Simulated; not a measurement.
**Relaxing a trial structure of CH4AlClGa**

The starting geometry of this gas-phase doublet was optimised with GFN2-xTB.

| atom | x (Å) | y (Å) | z (Å) |
| --- | --- | --- | --- |
| C | 0.2568 | 1.3499 | -2.3441 |
| Al | 0.5650 | -0.0668 | -0.9641 |
| Cl | 0.2590 | 0.8529 | 1.0256 |
| Ga | 0.5010 | -1.6506 | 1.1568 |
| H | 1.0904 | 2.0589 | -2.4256 |
| H | -0.6387 | 1.9478 | -2.1278 |
| H | 0.1223 | 0.9189 | -3.3430 |
| H | 2.1025 | -0.6522 | -0.6066 |

Task: Predict what it relaxes into with r2SCAN-D4/def2-SVP.

Result: A bond breaks, giving a structure given below by its coordinates. Contacts that open: Cl3–Ga4 (2.52 → 3.05 Å).

The energy falls by 0.28 eV over 16 steps:

```
step  E − E(last) (eV)
   1             0.276
   3             0.055
   4             0.036
   6             0.014
   8             0.002
   9             0.001
  11             0.000
  13             0.000
  14             0.000
  16             0.000
```

Final geometry (Å):

```xyz
8

C     0.2528    1.3351   -2.3408
Al    0.5655    0.2755   -0.7403
Cl    0.4485    1.1303    1.2584
Ga    0.5811   -1.8668    0.7353
H     1.0082    2.1362   -2.4196
H    -0.7374    1.8184   -2.3134
H     0.3092    0.7304   -3.2602
H     1.8304   -0.8005   -0.5483
```

Frequencies at the end are all real (lowest 47 cm⁻¹). Open shells are spin-unrestricted. Run with an electronic-structure code, 40 s on 2 threads of AMD EPYC 9R45 96-Core Processor (Zen 5), on a shared host.
